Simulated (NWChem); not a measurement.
System: C₃H₄F₂O; SMILES OC1[C@@H](F)[C@@H]1F

Input file for NWChem:

```
start job
memory heap 200 mb stack 700 mb global 900 mb
geometry units angstroms noautoz
  O      1.416293    -1.250035     0.193717
  C      0.758823    -0.201034    -0.434146
  C     -0.759726    -0.226459    -0.431054
  F     -1.414093    -1.235883     0.207113
  C     -0.035954     0.790999     0.396025
  F     -0.081030     2.112659     0.045278
  H      2.232306    -0.888531     0.587131
  H      1.203538     0.200282    -1.369652
  H     -1.267499     0.116691    -1.350513
  H     -0.033821     0.608296     1.486529
end
basis spherical
  * library def2-svp
end
dft
  xc m06-l
  iterations 150
  mulliken
end
task dft energy
```

Parts of the log:

```
             Northwest Computational Chemistry Package (NWChem) 7.3.0
             --------------------------------------------------------

 C1  symmetry detected

                             Geometry "geometry" -> ""
                             -------------------------

 Output coordinates in angstroms (scale by  1.889725989 to convert to a.u.)

  No.       Tag          Charge          X              Y              Z
 ---- ---------------- ---------- -------------- -------------- --------------
    1 O                    8.0000     1.41275601    -1.26252161     0.17753851
    2 C                    6.0000     0.76220403    -0.20474886    -0.44276848
    3 C                    6.0000    -0.75647574    -0.22069357    -0.44063078
    4 F                    9.0000    -1.41749309    -1.23075971     0.18961724
    5 C                    6.0000    -0.02680996     0.78598553     0.39442095
    6 F                    9.0000    -0.06342726     2.11049445     0.05357530
    7 H                    1.0000     2.23079734    -0.90909082     0.57406340
    8 H                    1.0000     1.20993414     0.20077961    -1.37501408
    9 H                    1.0000    -1.26158743     0.13251149    -1.35774504
   10 H                    1.0000    -0.02641898     0.59510134     1.48352470

 Effective nuclear repulsion energy (a.u.)     244.9871473980

                                 NWChem DFT Module
                                 -----------------

 Summary of "ao basis" -> "ao basis" (spherical)
 ------------------------------------------------------------------------------
       Tag                 Description            Shells   Functions and Types
 ---------------- ------------------------------  ------  ---------------------
 O                          def2-svp                 6       14   3s2p1d
 C                          def2-svp                 6       14   3s2p1d
 F                          def2-svp                 6       14   3s2p1d
 H                          def2-svp                 3        5   2s1p

            General Information
            -------------------
          SCF calculation type: DFT
          Wavefunction type:  closed shell.
          No. of atoms     :    10
          No. of electrons :    48
           Alpha electrons :    24
            Beta electrons :    24
          Charge           :     0
          Spin multiplicity:     1
          Use of symmetry is: off; symmetry adaption is: off
          Maximum number of iterations: 150
          AO basis - number of functions:   104
                     number of shells:    48
          Convergence on energy requested:  1.00D-06
          Convergence on density requested:  1.00D-05
          Convergence on gradient requested:  5.00D-04

              XC Information
              --------------
                        M06-L Method XC Functional
                         M06-L Exchange Functional  1.000
                       M06-L Correlation Potential  1.000

             Grid Information
             ----------------
          Grid used for XC integration:  medium
          Radial quadrature: Mura-Knowles
          Angular quadrature: Lebedev.
          Tag              B.-S. Rad. Rad. Pts. Rad. Cut. Ang. Pts.
          ---              ---------- --------- --------- ---------
          O                   0.60       49          10.0       434
          C                   0.70       49          10.0       434
          F                   0.50       49          10.0       434
          H                   0.35       45          11.0       434
          Grid pruning is: on
          Number of quadrature shells:   474
          Spatial weights used:  Erf1

      Superposition of Atomic Density Guess
      -------------------------------------

 Sum of atomic energies:        -388.14772422

      Non-variational initial energy
      ------------------------------

 Total energy =    -390.901298
 1-e energy   =   -1021.711974
 2-e energy   =     385.823528
 HOMO         =      -0.281652
 LUMO         =       0.063396

     ---------------------------------------------
      Total Density - Mulliken Population Analysis
     ---------------------------------------------

    Atom       Charge   Shell Charges
 -----------   ------   -------------------------------------------------------
    1 O    8     8.56   1.99  1.10  0.64  2.99  1.83  0.01
    2 C    6     5.88   1.99  0.93  0.29  1.83  0.78  0.07
    3 C    6     5.66   1.99  0.92  0.29  1.74  0.65  0.07
    4 F    9     9.41   1.99  1.14  0.77  3.44  2.06  0.00
    5 C    6     5.69   1.99  0.92  0.29  1.75  0.66  0.07
    6 F    9     9.41   1.99  1.14  0.77  3.44  2.06  0.00
    7 H    1     0.66   0.53  0.08  0.06
    8 H    1     0.91   0.67  0.21  0.02
    9 H    1     0.91   0.68  0.21  0.02
   10 H    1     0.91   0.67  0.22  0.02

   convergence    iter        energy       DeltaE   RMS-Dens  Diis-err
 ---------------- ----- ----------------- --------- --------- ---------
 d= 0,ls=0.0,diis     1   -391.1010452237 -6.36D+02  1.87D-02  9.94D-01
 d= 0,ls=0.0,diis     2   -390.9848886004  1.16D-01  1.20D-02  2.48D+00
 d= 0,ls=0.0,diis     3   -391.2177516304 -2.33D-01  1.38D-03  4.04D-02
 d= 0,ls=0.0,diis     4   -391.2208829491 -3.13D-03  4.12D-04  1.85D-03
 d= 0,ls=0.0,diis     5   -391.2195979841  1.28D-03  3.52D-04  6.29D-04
  Resetting Diis
 d= 0,ls=0.0,diis     6   -391.2196903785 -9.24D-05  2.46D-04  1.26D-04
 d= 0,ls=0.0,diis     7   -391.2197151254 -2.47D-05  2.46D-04  5.21D-05
 d= 0,ls=0.0,diis     8   -391.2197200944 -4.97D-06  6.65D-05  6.22D-05
 d= 0,ls=0.0,diis     9   -391.2197255687 -5.47D-06  1.53D-05  3.47D-06
 d= 0,ls=0.0,diis    10   -391.2197258688 -3.00D-07  3.87D-06  1.79D-07

         Total DFT energy =     -391.219725868789
      One electron energy =    -1024.929218999501
           Coulomb energy =      435.959337882436
    Exchange-Corr. energy =      -47.236992149763
 Nuclear repulsion energy =      244.987147398040

 Numeric. integr. density =       47.999993265542

                       DFT Final Molecular Orbital Analysis
                       ------------------------------------

 Vector   22  Occ=2.000000D+00  E=-3.023486D-01
              MO Center=  6.5D-01, -5.6D-01,  7.6D-02, r^2= 3.0D+00
   Bfn.  Coefficient  Atom+Function         Bfn.  Coefficient  Atom+Function
  ----- ------------  ---------------      ----- ------------  ---------------
     6      0.402461   1 O  pz                9      0.295713   1 O  pz
    17      0.276492   2 C  s                 4     -0.253803   1 O  px
    74      0.220166   6 F  px               31     -0.199045   3 C  s
     7     -0.172588   1 O  px               48     -0.170643   4 F  pz
    77     -0.160994   6 F  px               60      0.157209   5 C  px

 Vector   23  Occ=2.000000D+00  E=-2.624749D-01
              MO Center= -7.5D-02, -2.0D-01, -1.4D-01, r^2= 2.7D+00
   Bfn.  Coefficient  Atom+Function         Bfn.  Coefficient  Atom+Function
  ----- ------------  ---------------      ----- ------------  ---------------
    18      0.241066   2 C  px               32     -0.241011   3 C  px
    19      0.238500   2 C  py               46     -0.238905   4 F  px
    33      0.217658   3 C  py               59      0.200637   5 C  s
    49      0.183631   4 F  px               62     -0.174527   5 C  pz
    76     -0.174603   6 F  pz               21      0.169128   2 C  px

 Vector   24  Occ=2.000000D+00  E=-2.378171D-01
              MO Center=  4.5D-01, -9.4D-02, -1.1D-02, r^2= 3.0D+00
   Bfn.  Coefficient  Atom+Function         Bfn.  Coefficient  Atom+Function
  ----- ------------  ---------------      ----- ------------  ---------------
    60      0.355987   5 C  px                6     -0.317659   1 O  pz
    74      0.247848   6 F  px                9     -0.244922   1 O  pz
    77     -0.191490   6 F  px               90     -0.184604   8 H  s
    20      0.179294   2 C  pz                4      0.171544   1 O  px
    17      0.166266   2 C  s                34     -0.163013   3 C  pz

 Vector   25  Occ=0.000000D+00  E= 1.665343D-02
              MO Center=  3.0D-01, -2.3D-02, -1.1D-01, r^2= 4.3D+00
   Bfn.  Coefficient  Atom+Function         Bfn.  Coefficient  Atom+Function
  ----- ------------  ---------------      ----- ------------  ---------------
    91     -0.515191   8 H  s                 3      0.496301   1 O  s
    96     -0.483679   9 H  s               101      0.477984  10 H  s
    86     -0.441659   7 H  s                59     -0.392694   5 C  s
    64      0.342523   5 C  py               36      0.319759   3 C  py
    17      0.297395   2 C  s                22      0.296161   2 C  py

 Vector   26  Occ=0.000000D+00  E= 5.479621D-02
              MO Center=  1.7D+00, -5.0D-01,  5.1D-01, r^2= 4.3D+00
   Bfn.  Coefficient  Atom+Function         Bfn.  Coefficient  Atom+Function
  ----- ------------  ---------------      ----- ------------  ---------------
    86      1.150328   7 H  s                 3     -0.603386   1 O  s
    31      0.557888   3 C  s               101      0.501909  10 H  s
    96     -0.446100   9 H  s                 7     -0.347570   1 O  px
    59     -0.348301   5 C  s                64      0.317048   5 C  py
    91     -0.273536   8 H  s                65     -0.233837   5 C  pz

 Vector   27  Occ=0.000000D+00  E= 8.422035D-02
              MO Center= -6.0D-02,  1.4D-01, -1.0D+00, r^2= 4.4D+00
   Bfn.  Coefficient  Atom+Function         Bfn.  Coefficient  Atom+Function
  ----- ------------  ---------------      ----- ------------  ---------------
    17      1.138772   2 C  s                96     -1.088546   9 H  s
    91     -1.078763   8 H  s                31      1.034555   3 C  s
   101     -0.555292  10 H  s                21      0.455665   2 C  px
    37     -0.330739   3 C  pz               65      0.329664   5 C  pz
    35     -0.325687   3 C  px               45     -0.278507   4 F  s

     ---------------------------------------------
      Total Density - Mulliken Population Analysis
     ---------------------------------------------

    Atom       Charge   Shell Charges
 -----------   ------   -------------------------------------------------------
    1 O    8     8.32   1.99  1.11  0.67  2.84  1.71  0.01
    2 C    6     5.97   1.99  0.92  0.24  2.07  0.68  0.07
    3 C    6     5.79   1.99  0.93  0.22  2.04  0.54  0.08
    4 F    9     9.26   1.99  1.16  0.78  3.31  2.01  0.01
    5 C    6     5.83   1.99  0.93  0.23  2.04  0.57  0.08
    6 F    9     9.27   1.99  1.16  0.78  3.31  2.02  0.01
    7 H    1     0.80   0.68  0.05  0.07
    8 H    1     0.92   0.76  0.14  0.02
    9 H    1     0.92   0.76  0.14  0.02
   10 H    1     0.92   0.75  0.14  0.02

     -------------------------------------------
      Total Density - Lowdin Population Analysis
     -------------------------------------------

    Atom       Charge   Shell Charges
 -----------   ------   -------------------------------------------------------
    1 O    8     8.12   1.97  0.90  0.59  2.68  1.95  0.03
    2 C    6     5.97   1.96  0.60  0.29  1.89  1.07  0.17
    3 C    6     5.91   1.96  0.60  0.29  1.86  1.01  0.19
    4 F    9     9.12   1.98  1.04  0.74  3.19  2.16  0.01
    5 C    6     5.93   1.96  0.60  0.29  1.86  1.03  0.18
    6 F    9     9.13   1.98  1.04  0.74  3.19  2.17  0.01
    7 H    1     0.90   0.56  0.16  0.18
    8 H    1     0.98   0.65  0.25  0.07
    9 H    1     0.97   0.65  0.25  0.07
   10 H    1     0.97   0.65  0.25  0.07

     Multipole analysis of the density
     ---------------------------------

     L   x y z        total         alpha         beta         nuclear
     -   - - -        -----         -----         ----         -------
     0   0 0 0     -0.000000    -24.000000    -24.000000     48.000000

     1   1 0 0      0.658156      0.329078      0.329078      0.000000
     1   0 1 0      0.307819      0.153910      0.153910     -0.000000
     1   0 0 1     -0.066601     -0.033300     -0.033300     -0.000000

     2   2 0 0    -21.782939    -98.459497    -98.459497    175.136055
     2   1 1 0     -0.554701      2.939409      2.939409     -6.433520
     2   1 0 1      1.682775     -0.514245     -0.514245      2.711266
     2   0 2 0    -30.512815   -143.745377   -143.745377    256.977940
     2   0 1 1      0.101699      0.021310      0.021310      0.059079
     2   0 0 2    -22.287334    -29.250245    -29.250245     36.213156
```

Level: M06-L/def2-SVP. Structure relaxed at the PBE-D3(BJ)/def2-SVP level.
